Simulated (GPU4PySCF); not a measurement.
Al2(mu-OH)2(OMe)4 (C4H14Al2O6), SMILES C[O][Al]([OH])[O]C.C[O][Al]([OH])[O]C (of the two monomers; the molecule is their bridged dimer), neutral, multiplicity 1.

Coordinates come from a ωB97X-D3(BJ)/def2-TZVP optimisation. The isomer is the one that the SMILES or the coordinates give; other isomers of the formula were not compared. Other conformers were not sampled.

Two levels are set side by side: TDA-PBE/def2-SVPD (GPU4PySCF) and TDA-CAM-B3LYP/def2-SVPD (GPU4PySCF). Vertical, same geometry. The lowest singlet is HOMO→LUMO 100 % with PBE and HOMO→LUMO 79 % with the other functional; states are paired by order. Differences are taken from unrounded values.

```csv
quantity,TDA-CAM-B3LYP
lowest singlet excitation (eV),6.53
lowest triplet excitation (TDA) (eV),6.38
```

Question: What does TDA-PBE give, and how far is it from TDA-CAM-B3LYP? (Estimate from the structure and the level; the computed values follow.)

Answer: 
| quantity | TDA-PBE | TDA-PBE minus TDA-CAM-B3LYP |
|---|---|---|
| lowest singlet excitation (eV) | 4.77 | -1.76 |
| lowest triplet excitation (TDA) (eV) | 4.72 | -1.66 |

A lower first singlet is the usual sign of a functional without exact exchange. Differences between two approximate levels are no errors against the true value.
